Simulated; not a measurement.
`C[NH][In]([CH3])[F]` + `[OH][Mo]([OH])([Cl])([Cl])([Cl])[Cl]` → `C[NH][In]([CH3])[Cl]` + `[OH][Mo]([OH])([F])([Cl])([Cl])[Cl]`  (redistribution)

Isolated molecules relaxed with PBE0-D4/def2-TZVP; ΔE leaves out vibrations. CCSD(T)/CBS is the MP2 limit (def2-TZVPP, def2-QZVPP) plus CCSD(T) − MP2 in def2-TZVPP, frozen cores. DFT in def2-TZVPP. def2 core potentials past Kr. For In, Mo outer-core shells are correlated without core-valence functions, which leaves a few kJ/mol of doubt a bond. One conformer a species, not always the lowest.

| species | PBE0 energy (Eh) |
| --- | --- |
| `C[NH][In]([CH3])[F]` | -425.02456 |
| `[OH][Mo]([OH])([Cl])([Cl])([Cl])[Cl]` | -2060.19438 |
| `C[NH][In]([CH3])[Cl]` | -785.31830 |
| `[OH][Mo]([OH])([F])([Cl])([Cl])[Cl]` | -1699.92936 |

Q: Work out ΔE.

A: ΔE = (-785.31830) + (-1699.92936) − (-425.02456) − (-2060.19438) = -0.02872 Eh = -75.4 kJ/mol. CCSD(T)/CBS gives -59.0 kJ/mol.

Largest T1 diagnostic among the species: 0.027, so the coupled-cluster value is less sure than usual.

The D4 term adds +5.9 kJ/mol with B3LYP and +2.9 kJ/mol with PBE0; it sums over pairs of atoms, weighted by their polarisabilities, and B3LYP, whose exchange is more repulsive, gets the larger term. From PBE to PBE0 (25 % exact exchange), in def2-TZVPP and without D4, ΔE moves by −4.9 kJ/mol. In def2-TZVPP, CCSD(T) changes the Hartree–Fock value by +31.5 kJ/mol (the triples alone add +6.2 kJ/mol) and MP2 changes it by +52.3 kJ/mol.

B3LYP here is the variant with VWN-RPA as its local correlation; programs differ in this.

Wall-clock times of runs on species here (9 to 12 atoms): PBE0-D4/def2-TZVPP single point (4 runs), 2.4 to 8.5 s each on 2 threads, plus one NVIDIA H100 GPU for 3 of the runs; PBE0-D4/def2-TZVP vibrational analysis (2 runs), 1.8 to 2.1 min each on one NVIDIA H100 GPU, with 2 threads. The processor was AMD EPYC 7R13 (where recorded). Some hosts and some GPUs were shared with other jobs. The program was a development build.
